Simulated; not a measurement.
Computed with an electronic-structure code on PBE0-D4/def2-TZVP structures; ΔE is electronic, products minus reactants. CCSD(T)/CBS adds triple-zeta CCSD(T) − MP2 to the extrapolated MP2 energy (def2 sets, frozen cores). DFT in def2-TZVPP. For Br, Ge outer-core shells are correlated without core-valence functions, which leaves a few kJ/mol of doubt a bond. Scalar relativity is left out up to krypton.

Reaction (redistribution): `[Cl][Al]1[CH2][CH2]1` + `[F][Ge]([F])([Br])[Br]` → `[Br][Al]1[CH2][CH2]1` + `[F][Ge]([F])([Cl])[Br]`

**Question.** Is it downhill or uphill in electronic energy at CCSD(T)/CBS, and by how much? (An estimate is asked.)

**Answer.** The calculation gave: Uphill: ΔE = +5.4 kJ/mol.

**Question.** What do these levels give: CAM-B3LYP-D4, B2PLYP, PBE, PBE0, HF/def2-SVP, CCSD(T)/def2-SVP? (Best estimate.)

**Answer.** The calculation gave: CAM-B3LYP-D4 6.5, B2PLYP 5.4, PBE 5.9, PBE0 4.5, HF/def2-SVP 3.0, CCSD(T)/def2-SVP 3.1 kJ/mol.

Largest T1 diagnostic among the species: 0.010.

From BLYP to BHLYP (50 % exact exchange), in def2-TZVPP and without D4, ΔE moves by −3.0 kJ/mol. Leaving LDA and LC-ωPBE aside and taking each functional with its dispersion term where it has one, the values, not all of them listed here, spread over 6.1 kJ/mol, from PBE-QIDH to BLYP-D4.

Wall times of runs on species here (5 to 8 atoms): BLYP-D4/def2-TZVPP single point (4 runs), 1.2 to 3.3 s each; PBE0-D4/def2-TZVP vibrational analysis (4 runs), 35 s to 2.8 min each. They ran on 2 to 4 threads of Arm Neoverse V1 or Intel Xeon Platinum 8259CL (where recorded). Some hosts were shared, so the times are rough. The program was a development build.
